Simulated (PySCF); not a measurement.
[PySCF 2.14.0 with density-fitted response routines: GIAO PBE0/pcSseg-1 shieldings; structure optimised with PBE0-D3(BJ)/def2-SVP; no relativistic terms; a single conformation; no solvent; fast rotation and ring inversion assumed for equivalent nuclei]

References, each an isolated molecule treated in the same way: 1H (31.27 ppm), 13C (184.41 ppm) vs TMS. Acid and N–H amide carbonyl carbons lie up to 10 ppm further downfield in solution (hydrogen bonding). Carbons bonded to boron are broad in practice. Shifts are as computed. Against solution values, carbons near 30 ppm lie about +2 ppm off and those near 130 ppm about +5 ppm; carbons on S a further +3 ppm, Cl a further +5 ppm, Br a further +13 ppm. Of 1211 compounds with measured shifts, 218 miss one by over three times the rms of a fit or turn the order of signals round; such compounds aren't used in these exercises. Groups on amide-type nitrogens are kept apart (slow C–N rotation). Carbons bonded to Cl come out too deshielded. Spin–orbit coupling, which shields carbons bonded to Br, is absent. OH and NH positions are gas-phase values without hydrogen bonding to other molecules.

**Question.** Order these molecules by the shift of their most shielded carbon, lowest δ first.
A. C#CBBr
B. C=C(Br)C(F)F
C. NC(=O)CS

**Answer.** C (31.5 ppm, sp3 CH2 bonded to S, α to a carbonyl), A (94.9 ppm, alkyne carbon), B (114.6 ppm, allylic sp3 CH bonded to 2 F).

**Question.** How many 13C and 1H signals does each give (equivalence by symmetry and fast rotation, but not about amide C–N or C=N bonds)? `C[C@@H](F)Cl`, `C=C(Br)C(F)F`, `NC(=O)CS`, `C#CBBr`

**Answer.** C[C@@H](F)Cl: 2 C, 2 H; C=C(Br)C(F)F: 3 C, 3 H; NC(=O)CS: 2 C, 4 H; C#CBBr: 2 C, 2 H.

Time and hardware: 4 timed runs behind this (PBE0/pcSseg-1 NMR shielding; inputs of 6 to 10 atoms) took 4.9 to 14 s of wall time each, on one thread of Arm Neoverse N1 or Arm Neoverse V1 (where recorded). Some hosts were shared with other jobs.
